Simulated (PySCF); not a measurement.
Screening by computed properties: pick the candidate that meets the target.

All species are isolated and taken at one optimised geometry, non-relativistic unless stated; the electronic structure was computed with PySCF and density fitting.

The conformers computed, where there is a choice (atom-mapped SMILES and torsion angles):
- `[CH2:1]=[CH:2][SiH2:3][Si@@:4]([CH3:5])([PH2:6])[CH:7]=[O:8]`: C1–C2–Si3–Si4 -103°, C2–Si3–Si4–C5 -86°, Si3–Si4–C7–O8 2°, H–P6–Si4–Si3 41°, H–P6–Si4–Si3 -52°
- `[CH2:1]=[CH:2][CH2:3][P:4]([CH3:5])[CH2:6][O:7][CH3:8]`: C1–C2–C3–P4 -109°, C2–C3–P4–C5 -74°, C3–P4–C6–O7 49°, P4–C6–O7–C8 -177°
- `[CH3:1][O:2][c:3]1[p:4][cH:5][c:6]([N:7]([CH3:8])[CH3:9])[s:10]1`: C1–O2–C3–P4 1°, C5–C6–N7–C8 161°
- `[CH3:1][CH2:2][P:3]([CH2:4][OH:5])[CH:6]1[CH2:7][CH2:8]1`: C1–C2–P3–C4 85°, C2–P3–C4–O5 51°, C2–P3–C6–C7 114°, H–O5–C4–P3 66°

(1) Wanted: HOMO–LUMO gap above 7.2 eV (PBE0/pcSseg-1) and smallest rotational constant above 0.6 GHz (GFN2-xTB), at GFN2-xTB geometries. Which candidate meets both?
A. `C=C[SiH2][Si@@](C)(P)C=O`
B. `CCP(CO)C1CC1`
C. `COc1pcc(N(C)C)s1`
D. `C=CCP(C)COC`

Answers

(1) B. Computed values:
```csv
species,HOMO–LUMO gap,smallest rotational constant
COc1pcc(N(C)C)s1,4.78 eV,0.495 GHz
C=C[SiH2][Si@@](C)(P)C=O,5.31 eV,0.643 GHz
C=CCP(C)COC,6.88 eV,0.786 GHz
CCP(CO)C1CC1,7.49 eV,0.937 GHz
```

Run times: 4 timed runs behind this (PBE0/pcSseg-1 NMR shielding; inputs of 19 to 21 atoms) took 44 to 90 s of wall time each, on one thread of various Arm Neoverse processors (where recorded). Some hosts were shared, so the times are rough.
